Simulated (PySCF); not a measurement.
**At: ionisation energy**

At [Xe] 4f14 5d10 6s2 6p5 (2P) → At⁺ [Xe] 4f14 5d10 6s2 6p4 (3P), as a difference of total energies. Calculation: PySCF 2.14, in aug-cc-pwCVTZ-PP with ECP60MDF (8s7p6d4f1g, 96 functions); a scalar-relativistic core potential. Correlated levels: valence: 5s2 5p6 5d10 frozen; valence and next inner shell: nothing frozen outside the core potential. The calculations carry no spin-orbit coupling.

```csv
method,ionisation energy (eV)
UHF,8.972
LDA,10.259
PBE,9.949
PBE0,9.959
r2SCAN,9.925
wB97X-V,10.038
LC-wPBE,9.961
M06-L,9.845
M06,9.824
MP2 (valence),9.701
SCS-MP2 (valence),9.709
MP2 (valence and next inner shell),9.885
SCS-MP2 (valence and next inner shell),9.829
```

**Question.** How much does correlation contribute at MP2 (valence and next inner shell)?

**Answer.** 9.885 − (8.972) = 0.913 eV, measured against UHF.

Spin-orbit coupling is strong in these open shells (close to jj coupling). The scalar numbers leave it out and a first-order estimate fails, so it can dominate the gap to the real levels.

Errors of the correlated levels include the incompleteness of this basis and the frozen core.

For comparison: 9.318 eV (measured; NIST Atomic Spectra Database, ionization energies).
